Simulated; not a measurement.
## Molecular dynamics of Al$_{27}$H$_{3}$C

Input file:

```yaml
accuracy: low
crystal:
  lattice:
    - [8.591347, 0.0, 0.0]
    - [4.295674, 7.440325, 0.0]
    - [0.0, 0.0, 17.676537]
  atoms:
    - { symbol: Al, position: [0.1111111, 0.1111111, 0.0565722] }
    - { symbol: Al, position: [0.4444444, 0.1111111, 0.0565722] }
    - { symbol: Al, position: [0.7777778, 0.1111111, 0.0565722] }
    - { symbol: Al, position: [0.1111111, 0.4444444, 0.0565722] }
    - { symbol: Al, position: [0.4444444, 0.4444444, 0.0565722] }
    - { symbol: Al, position: [0.7777778, 0.4444444, 0.0565722] }
    - { symbol: Al, position: [0.1111111, 0.7777778, 0.0565722] }
    - { symbol: Al, position: [0.4444444, 0.7777778, 0.0565722] }
    - { symbol: Al, position: [0.7777778, 0.7777778, 0.0565722] }
    - { symbol: Al, position: [-0.1111111, 0.2222222, 0.1888531] }
    - { symbol: Al, position: [0.2222222, 0.2222222, 0.1888531] }
    - { symbol: Al, position: [0.5555556, 0.2222222, 0.1888531] }
    - { symbol: Al, position: [-0.1111111, 0.5555556, 0.1888531] }
    - { symbol: Al, position: [0.2222222, 0.5555556, 0.1888531] }
    - { symbol: Al, position: [0.5555556, 0.5555556, 0.1888531] }
    - { symbol: Al, position: [-0.1111111, 0.8888889, 0.1888531] }
    - { symbol: Al, position: [0.2222222, 0.8888889, 0.1888531] }
    - { symbol: Al, position: [0.5555556, 0.8888889, 0.1888531] }
    - { symbol: Al, position: [0.0, 0.0, 0.321134] }
    - { symbol: Al, position: [0.3333333, 0.0, 0.321134] }
    - { symbol: Al, position: [0.6666667, 0.0, 0.321134] }
    - { symbol: Al, position: [0.0, 0.3333333, 0.321134] }
    - { symbol: Al, position: [0.3333333, 0.3333333, 0.321134] }
    - { symbol: Al, position: [0.6666667, 0.3333333, 0.321134] }
    - { symbol: Al, position: [0.0, 0.6666667, 0.321134] }
    - { symbol: Al, position: [0.3333333, 0.6666667, 0.321134] }
    - { symbol: Al, position: [0.6666667, 0.6666667, 0.321134] }
    - { symbol: C, position: [0.659176, -0.0056917, 0.5706197] }
    - { symbol: H, position: [0.675432, -0.1328783, 0.5909857] }
    - { symbol: H, position: [0.76976, 0.0112881, 0.5909857] }
    - { symbol: H, position: [0.5321783, 0.1057499, 0.5909857] }
basis:
  ecutwfc: 420.0
kpoints:
  mp_grid: { grid: [2, 2, 1] }
hamiltonian:
  xc: lda
scf:
  occupations: { method: fermi_dirac, width: 0.15 }
  lower_state_search: "off"
md:
  timestep: 0.75
  n_steps: 240
  ensemble: nve
  initial_velocities: zero
  seed: 347957
  initial_site_velocities:
    - { site: 27, velocity: [0.0, 0.0, -0.032043] }
    - { site: 28, velocity: [0.0, 0.0, -0.032043] }
    - { site: 29, velocity: [0.0, 0.0, -0.032043] }
    - { site: 30, velocity: [0.0, 0.0, -0.032043] }
  constraints: [{ sites: [0, 1, 2, 3, 4, 5, 6, 7, 8] }]
```

Launched with:

```bash
$ dft run input.yaml --threads 2 --pin off --max-ram 5120MiB --backend cpu --events-out ev --progress --plain --runs-dir out
```

It starts from an unrelaxed structure (largest force component 1.36 eV/Å).

Output, in part (step lines):

```
md step     0: t =     0.00 fs  T =   281.3 K  F+E_penalty+E_count = -14128.31360027 eV  E_kin = 0.799979 eV  conserved = -14127.51362147 eV  (14 SCF iters)
md step     1: t =     0.75 fs  T =   284.7 K  F+E_penalty+E_count = -14128.32314506 eV  E_kin = 0.809486 eV  conserved = -14127.51365895 eV  (8 SCF iters)
md step     2: t =     1.50 fs  T =   290.7 K  F+E_penalty+E_count = -14128.34035099 eV  E_kin = 0.826601 eV  conserved = -14127.51374962 eV  (8 SCF iters)
md step     3: t =     2.25 fs  T =   298.9 K  F+E_penalty+E_count = -14128.36380121 eV  E_kin = 0.849937 eV  conserved = -14127.51386379 eV  (8 SCF iters)
md step     4: t =     3.00 fs  T =   308.7 K  F+E_penalty+E_count = -14128.39170348 eV  E_kin = 0.877732 eV  conserved = -14127.51397110 eV  (8 SCF iters)
md step     5: t =     3.75 fs  T =   319.4 K  F+E_penalty+E_count = -14128.42236828 eV  E_kin = 0.908313 eV  conserved = -14127.51405565 eV  (4 SCF iters)
md step     6: t =     4.50 fs  T =   330.7 K  F+E_penalty+E_count = -14128.45447399 eV  E_kin = 0.940357 eV  conserved = -14127.51411719 eV  (3 SCF iters)
md step     7: t =     5.25 fs  T =   342.1 K  F+E_penalty+E_count = -14128.48705231 eV  E_kin = 0.972887 eV  conserved = -14127.51416570 eV  (3 SCF iters)
[... lines left out ...]
```

The steps, from the saved trajectory:

```csv
time (fs),T (K),potential energy less start (eV),conserved less start (meV/atom)
0,281,0.000,0.00
6,353,-0.206,-0.02
12,407,-0.359,-0.02
18,386,-0.297,-0.02
24,379,-0.278,0.00
30,482,-0.571,-0.01
36,622,-0.968,-0.02
42,742,-1.312,-0.02
48,902,-1.765,0.00
54,1168,-2.525,-0.13
60,566,-0.811,-0.08
66,353,-0.203,-0.01
72,1039,-2.158,-0.11
78,1033,-2.142,-0.10
84,561,-0.796,0.02
90,462,-0.516,-0.06
96,359,-0.223,-0.03
102,241,0.114,-0.01
108,248,0.095,0.00
114,395,-0.323,-0.03
120,497,-0.615,-0.05
126,368,-0.248,-0.01
132,430,-0.423,0.00
138,664,-1.090,-0.04
144,692,-1.167,-0.01
150,680,-1.136,-0.08
156,402,-0.343,0.00
162,795,-1.465,-0.14
168,1032,-2.138,-0.08
174,820,-1.533,-0.03
180,604,-0.918,0.00
```

All steps were run. The conserved energy stayed within 0.2 meV per atom of its start (net change -0.0037 meV per atom), so the integration is sound. A run of 0.18 ps of so small a system gives no equilibrium averages. Limits of this set-up: coarse k mesh, thin slab, slab without dipole correction, a typed lattice constant that wasn't relaxed here, low accuracy level.

Mean squared displacements from the first frame to the last: Al 0.02 Å², C 2.41 Å², H 4.18 Å².

Last frame:

```xyz
31
Lattice="8.5913 0.0000 0.0000 4.2957 7.4403 0.0000 0.0000 0.0000 17.6765" Properties=species:S:1:pos:R:3
Al 1.432 0.827 1.000
Al 4.296 0.827 1.000
Al 7.160 0.827 1.000
Al 2.864 3.307 1.000
Al 5.728 3.307 1.000
Al 8.591 3.307 1.000
Al 4.296 5.787 1.000
Al 7.160 5.787 1.000
Al 10.023 5.787 1.000
Al -0.018 1.644 3.229
Al 2.862 1.649 3.233
Al 5.717 1.599 3.325
Al 1.427 4.135 3.232
Al 4.309 4.143 3.284
Al 7.145 4.154 3.279
Al 2.818 6.647 3.328
Al 5.744 6.592 3.279
Al 8.634 6.630 3.296
Al -0.043 -0.006 5.402
Al 2.925 0.004 5.408
Al 5.778 0.020 5.748
Al 1.429 2.477 5.415
Al 4.317 2.437 5.413
Al 7.128 2.437 5.389
Al 2.832 5.010 5.397
Al 5.729 4.962 5.434
Al 8.618 4.998 5.419
C 5.519 -0.083 8.539
H 4.466 -0.435 8.508
H 6.343 -0.818 8.652
H 5.797 0.982 8.682
```

Time of the run: 23 min on 2 threads of Intel(R) Xeon(R) Platinum 8488C (Sapphire Rapids), on a shared host, peak memory 1.8 GiB.
